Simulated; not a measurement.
Reactions of C$_{3}$H$_{9}$NO (`CNCOC`).

Isolated molecules relaxed with PBE0-D4/def2-TZVP; ΔE leaves out vibrations. CBS: MP2 limit from def2 TZ/QZ plus the TZ coupled-cluster correction, frozen cores. This one scheme is used for every species, atoms too. DFT in def2-TZVPP. No spin–orbit coupling; open shells (•) take unrestricted orbitals. Spin–orbit coupling would lower the free atoms: a little for C, O. Elements past krypton have def2 core potentials. For Sn outer-core shells are correlated without core-valence functions, so the limit isn't a true one: a few kJ/mol of doubt a bond, and 10 to 20 or more in all where bonds break to atoms. One conformer a species, not always the lowest.

| reaction | ωB97M-V (kJ/mol) | CCSD/CBS(def2) (kJ/mol) | MP2/CBS(def2) (kJ/mol) | CCSD(T)/CBS(def2) (kJ/mol) |
| --- | --- | --- | --- | --- |
| `CNCOC` → `CCOCN` | -42 | -44 | -45 | -43 |
| `CNCOC` + `C=N` → `C=NCNC` + CH₃OH | -7 | -10 | -15 | -11 |
| `CNCOC` + `CC(=N)N` → `C/N=C(\C)N` + `COCN` | 0 | 1 | -2 | 0 |
| `CNCOC` + `[OH][Al]([OH])[O][SiH3]` → `C[O][Al]([OH])[O][SiH3]` + `COCN` | 31 | 32 | 38 | 34 |
| `CNCOC` → `[CH2]` (triplet) + `COCN` | 409 | 395 | 418 | 406 |
| `CNCOC` → `[CH2]OC`• + `C[NH]`• | 373 | 367 | 412 | 379 |
| `CNCOC` + `BN` → `BNCOC` + CH₃NH₂ | 16 | 12 | 14 | 14 |
| `CNCOC` → 3 C• + 9 H• + N• + O• | 5288 | 5195 | 5327 | 5268 |
| `CNCOC` + `[CH3][SnH]([OH])[SH]` → `C[O][SnH]([CH3])[SH]` + `CNCO` | 22 | 19 | 21 | 20 |
| `CNCOC` + CH₃SH → `CNCSC` + CH₃OH | -5 | -9 | -17 | -11 |

Largest T1 diagnostic: 0.016, for `[CH2]OC`•.

Wall times of runs on species here (3 to 14 atoms): PBE0-D4/def2-TZVPP single point (21 runs), 0.35 to 5.5 s each on 2 to 4 threads, plus one NVIDIA H100 GPU for 2 of the runs; PBE0-D4/def2-TZVP vibrational analysis (13 runs), 1.9 s to 3.1 min each on 2 to 4 threads, plus one NVIDIA H100 GPU for one of the runs. They ran on various AMD EPYC, Arm Neoverse and Intel Xeon processors (where recorded). Some hosts and some GPUs were shared with other jobs. The program was a development build.
